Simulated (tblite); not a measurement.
C₇H₉BSi.
Numbering: `[CH3:1][C:2]#[C:3][Si@H:4]1[BH:5][CH:6]=[CH:7][CH:8]=[CH:9]1` (hydrogens: H10, H11, H12 on C1; H13 on Si4; H14 on B5; H15 on C6; H16 on C7; H17 on C8; H18 on C9)

Computed with GFN2-xTB (tblite), gas phase: L-BFGS steps from a force-field or distance-geometry start until the largest atomic force falls under 0.01 eV/Å.

Step 22: E = -609.2695 eV
```
atom  x, y, z in Å  |  force x, y, z in eV/Å
C1      4.0409   -0.1889    0.0665    0.019   0.002  -0.006
C2      2.6219   -0.4636    0.0121    0.027   0.002  -0.011
C3      1.4418   -0.6988   -0.0531    0.020   0.010   0.010
Si4    -0.3845   -0.9918    0.0679   -0.032  -0.010   0.007
B5     -1.2772    0.3393    1.1808   -0.036  -0.008  -0.013
C6     -2.4244    1.0839    0.4963   -0.024   0.018  -0.072
C7     -2.7235    1.0172   -0.8257    0.049   0.003  -0.022
C8     -2.0898    0.2148   -1.8467    0.022  -0.042  -0.021
C9     -1.1013   -0.6704   -1.6583   -0.015  -0.040   0.031
H10     4.5688   -0.7690   -0.6900    0.003  -0.001  -0.013
H11     4.4305   -0.4543    1.0495    0.002   0.006  -0.004
H12     4.2191    0.8719   -0.1108    0.017  -0.003  -0.002
H13    -0.5351   -2.4548    0.2638   -0.012   0.009   0.021
H14    -0.9535    0.6637    2.2614   -0.018  -0.033   0.021
H15    -3.0501    1.7641    1.0672   -0.004   0.022   0.031
H16    -3.5336    1.6369   -1.2024    0.006  -0.010   0.006
H17    -2.4938    0.3567   -2.8463   -0.030   0.017   0.035
H18    -0.7650   -1.2505   -2.5087    0.006   0.060   0.001
```

Step 23: E = -609.2704 eV
```
atom  x, y, z in Å  |  force x, y, z in eV/Å
C1      4.0416   -0.1902    0.0644    0.052   0.010  -0.005
C2      2.6234   -0.4659    0.0092    0.038   0.003  -0.009
C3      1.4423   -0.6963   -0.0528    0.028   0.001   0.006
Si4    -0.3822   -0.9905    0.0706   -0.085  -0.010  -0.009
B5     -1.2792    0.3392    1.1817   -0.045  -0.004  -0.012
C6     -2.4229    1.0879    0.4946   -0.030   0.010  -0.062
C7     -2.7245    1.0180   -0.8267    0.048  -0.006  -0.024
C8     -2.0910    0.2131   -1.8464    0.031  -0.025  -0.015
C9     -1.1014   -0.6707   -1.6556   -0.016  -0.033   0.019
H10     4.5747   -0.7677   -0.6903   -0.013  -0.012  -0.025
H11     4.4322   -0.4547    1.0471   -0.005   0.005   0.009
H12     4.2185    0.8706   -0.1126    0.016   0.010  -0.001
H13    -0.5358   -2.4539    0.2641   -0.006   0.015   0.025
H14    -0.9642    0.6549    2.2673   -0.017  -0.027   0.024
H15    -3.0487    1.7691    1.0649    0.006   0.018   0.027
H16    -3.5367    1.6356   -1.2038    0.021  -0.016   0.011
H17    -2.4934    0.3574   -2.8467   -0.024   0.000   0.042
H18    -0.7614   -1.2498   -2.5054    0.000   0.062   0.001
```

Step 24: E = -609.2714 eV
```
atom  x, y, z in Å  |  force x, y, z in eV/Å
C1      4.0434   -0.1916    0.0616    0.071   0.015  -0.005
C2      2.6258   -0.4687    0.0054    0.035   0.003  -0.005
C3      1.4434   -0.6931   -0.0520    0.027  -0.010   0.003
Si4    -0.3806   -0.9890    0.0736   -0.105  -0.004  -0.016
B5     -1.2829    0.3387    1.1827   -0.045   0.005  -0.005
C6     -2.4216    1.0932    0.4915   -0.026  -0.002  -0.022
C7     -2.7251    1.0190   -0.8287    0.031  -0.012  -0.016
C8     -2.0920    0.2107   -1.8462    0.031   0.005  -0.002
C9     -1.1020   -0.6718   -1.6519   -0.014  -0.019  -0.002
H10     4.5817   -0.7662   -0.6912   -0.027  -0.023  -0.037
H11     4.4341   -0.4550    1.0443   -0.008   0.003   0.022
H12     4.2183    0.8693   -0.1149    0.017   0.025  -0.001
H13    -0.5371   -2.4524    0.2653    0.000   0.015   0.031
H14    -0.9776    0.6432    2.2746   -0.022  -0.022   0.017
H15    -3.0465    1.7755    1.0625    0.017   0.011   0.011
H16    -3.5401    1.6339   -1.2052    0.036  -0.019   0.005
H17    -2.4932    0.3581   -2.8465   -0.015  -0.021   0.036
H18    -0.7568   -1.2476   -2.5014   -0.001   0.049  -0.011
```

Task: Estimate the geometry and energy of step 25. (The exact step hangs on the optimiser's Hessian estimate; all steps are aligned on step 24, rigid shifts and turns removed.)

Result: E = -609.2723 eV, largest force 0.074 eV/Å
```
atom  x, y, z in Å  |  force x, y, z in eV/Å
C1      4.0462   -0.1926    0.0589    0.058   0.015  -0.004
C2      2.6286   -0.4710    0.0018    0.018   0.004  -0.001
C3      1.4447   -0.6902   -0.0509    0.016  -0.020   0.002
Si4    -0.3806   -0.9877    0.0760   -0.073   0.007  -0.012
B5     -1.2875    0.3378    1.1836   -0.034   0.010   0.006
C6     -2.4208    1.0978    0.4885   -0.016  -0.011   0.027
C7     -2.7252    1.0198   -0.8309    0.007  -0.012   0.000
C8     -2.0925    0.2087   -1.8460    0.021   0.032   0.010
C9     -1.1030   -0.6732   -1.6485   -0.006  -0.002  -0.023
H10     4.5877   -0.7654   -0.6928   -0.034  -0.028  -0.040
H11     4.4358   -0.4551    1.0422   -0.007   0.002   0.025
H12     4.2188    0.8687   -0.1169    0.021   0.030  -0.002
H13    -0.5386   -2.4507    0.2674    0.004   0.009   0.035
H14    -0.9898    0.6321    2.2809   -0.032  -0.017   0.006
H15    -3.0442    1.7814    1.0604    0.021   0.007  -0.008
H16    -3.5425    1.6321   -1.2063    0.042  -0.015  -0.008
H17    -2.4932    0.3582   -2.8457   -0.008  -0.037   0.017
H18    -0.7526   -1.2445   -2.4980    0.002   0.025  -0.030
```

The energy changes by -0.0009 eV. The first-order estimate −F·Δx gives -0.0012 eV and the mean of the old and new forces, exact on a quadratic surface, -0.0009 eV. The step makes an angle of 75° with the force vector and moves no atom by more than 0.018 Å.

What follows is the cost of the whole relaxation. The run took 2.5 s wall on an Intel Xeon at 2.50 GHz with one thread, shared host with 64 logical CPUs at a one-minute load of 57.
